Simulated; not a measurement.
Program: an electronic-structure code. Geometries: PBE0-D4/def2-TZVP. ΔE: electronic, gas phase. CCSD(T)/CBS adds triple-zeta CCSD(T) − MP2 to the extrapolated MP2 energy (def2 sets, frozen cores). This one scheme is used for every species. DFT in def2-TZVPP. B3LYP here is the variant with VWN-RPA as its local correlation; programs differ in this. For Ge outer-core shells are correlated without core-valence functions, which leaves a few kJ/mol of doubt a bond. Scalar relativity is left out up to krypton. One conformer a species, not always the lowest.

Reaction (ligand exchange at a Ge–C bond): `[CH3][Ge]([CH3])([OH])[F]` + NH₃ → `[CH3][Ge]([NH2])([OH])[F]` + CH₄

| level | ΔE (kJ/mol) | difference from CCSD(T)/CBS |
| --- | --- | --- |
| PBE-D4 | -23.4 | 3.1 |
| r2SCAN-D4 | -28.5 | -2.0 |
| PBE0-D4 | -25.3 | 1.2 |
| B3LYP-D4 | -28.8 | -2.3 |
| ωB97X-V | -28.9 | -2.4 |
| ωB97M-V | -27.5 | -1.0 |
| B2PLYP | -29.6 | -3.1 |
| PBE | -23.5 | 3.0 |
| r2SCAN | -28.7 | -2.2 |
| PBE0 | -25.5 | 1.0 |
| B3LYP | -28.9 | -2.4 |
| HF/def2-TZVPP | -37.7 | -11.2 |
| MP2/def2-TZVPP | -27.7 | -1.2 |
| SCS-MP2/def2-TZVPP | -29.5 | -3.0 |
| CCSD/def2-TZVPP | -27.9 | -1.4 |
| CCSD(T)/def2-TZVPP | -27.2 | -0.7 |
| HF/def2-QZVPP | -37.7 | -11.2 |
| MP2/def2-QZVPP | -27.3 | -0.8 |
| SCS-MP2/def2-QZVPP | -29.2 | -2.7 |
| HF/CBS(def2) | -37.7 | -11.2 |
| MP2/CBS(def2) | -27.0 | -0.5 |
| CCSD/CBS(def2) | -27.2 | -0.7 |
| CCSD(T)/CBS | -26.5 | 0 |

Largest T1 diagnostic among the species: 0.011.

In def2-TZVPP, CCSD(T) changes the Hartree–Fock value by +10.5 kJ/mol (the triples alone add +0.7 kJ/mol) and MP2 changes it by +10.0 kJ/mol.

CCSD(T)/CBS has its own doubt, a few kJ/mol and more with outer-core shells, so smaller differences from it don't rank the levels.

Wall-clock times of runs on species here (4 to 12 atoms): B97M-V/def2-TZVPP single point (3 runs), 1 to 13 s each on 2 threads; r2SCAN-D4/def2-TZVPP single point (4 runs), 0.6 to 7 s each on 2 to 4 threads; CCSD(T)/def2-QZVPP single point (2 runs), 4.8 to 10 s each on 2 threads; MP2/def2-QZVPP single point (2 runs), 8 to 22 s each on 2 to 4 threads, plus one NVIDIA H100 GPU for one of the runs. They ran on AMD EPYC 7R13 or Arm Neoverse V2 (where recorded). Some hosts and some GPUs were shared, and the program was a development build.
